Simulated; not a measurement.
Values are calculated unless marked as measured or tabulated.
All-electron atom: the seaborgium ion Sg+ in [Rn] 5f14 6d3 7s2 (the NIST ground configuration). Code: a radial shooting solver on a logarithmic mesh with Libxc functionals. Model: scalar-relativistic Kohn-Sham, exchange-only B88, spin-polarised, spherical densities, finite nucleus; open shells are filled with parallel spins first (spin-orbit coupling, left out, can overturn this in heavy ions); Fermi nuclear charge, rms radius 5.97 fm (estimated from 0.836 A^(1/3) + 0.57 fm).

Normalised radial functions P(r) = r R(r), r in bohr:

```
   r/bohr * 5f down, o 7s up, + 6d up (the largest magnitude, 1.18, reaches the edge; | marks zero, & curves that meet)
0.0008829                             &o
 0.001036                             &o
 0.001216                             &o
 0.001416                             &o
 0.001661                             &o
 0.001949                             &o
 0.002269                             &o
 0.002663                             &o
   0.0031                             &o
 0.003638                             &o
 0.004269                             &o
  0.00497                             &o
 0.005833                             &o
 0.006845                             &o
 0.007968                             &o
 0.009351                             &
  0.01089                             &
  0.01277                             &
  0.01499                            o&
  0.01745                            o*+
  0.02048                           o *+
  0.02384                           o *+
  0.02798                           o *+
  0.03283                           o * +
  0.03822                            o|*+
  0.04486                            o|* +
  0.05264                             o *+
  0.06128                             |o *+
  0.07191                             | o &
  0.08372                             |  &  *
  0.09825                             | o+    *
   0.1153                             |&        *
   0.1342                            &|            *
   0.1575                          +o |             *
   0.1848                         &   |              *
   0.2152                        +o   |             *
   0.2525                         + o |          *
    0.294                           + |o   *
    0.345                           * |+  o
   0.4048                   *         |    &
   0.4713           *                 |   o  +
   0.5531     *                       |o      +
   0.6439  *                       o  |     +
   0.7556  *                   o      | +
   0.8867    *                o    +  |
    1.032        *           +  o     |
    1.211             *  +          o |
    1.422             +    *          |   o
    1.655            +        *       |        o
    1.942            +           *    |             o
    2.261              +           *  |               o
    2.653                +           *|               o
    3.113                   +        *|             o
    3.625                      +      *          o
    4.253                         +   *      o
    4.991                          +  *   o
    5.811                            +* o
    6.819                            +*o
    7.939                             &
    9.316                             &
```

5f down: eigenvalue -37.323 eV, 1 radial node at r = 0.332 bohr, <r> = 0.859 bohr, 90 % of the charge inside 1.33 bohr. 7s up: eigenvalue -14.134 eV, 6 radial nodes at r = 0.0116, 0.0496, 0.129, 0.278, 0.573, 1.28 bohr, <r> = 2.78 bohr, 90 % of the charge inside 4.01 bohr. 6d up: eigenvalue -11.749 eV, 3 radial nodes at r = 0.128, 0.330, 0.801 bohr, <r> = 2.16 bohr, 90 % of the charge inside 3.31 bohr.

The calculation behind this took 0.38 s (wall time) on one thread (processor not recorded).
